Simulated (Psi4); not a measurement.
H₂S₂, quintet, at a GFN2-xTB geometry of the parent state (a higher spin typed on purpose: for a closed-shell molecule this is an excited state).

The Psi4 input:
```
memory 2 GB

molecule {
0 5
S    -0.89880885    0.02604772    0.48959929
S     0.89707958    0.07839641   -0.48718121
H    -1.52188329   -0.85435140   -0.30564322
H     1.54955162   -0.81675470    0.26695388
}

set {
  basis 3-21g
  reference uhf
}

energy('mp2')
print_variables()
```

Q: What does this run give for the SCF-reference <S^2>, nuclear repulsion energy, MP2 correlation energy, number of basis functions, total energy?

A: 
| Quantity | Result |
|---|---|
| SCF-reference <S^2> | 6.011 |
| nuclear repulsion energy | 85.5656 Eh |
| MP2 correlation energy | -0.1030 Eh |
| number of basis functions | 30 |
| total energy | -791.9660 Eh |

These values belong to the state on which the SCF converged, which isn't shown to be the lowest.
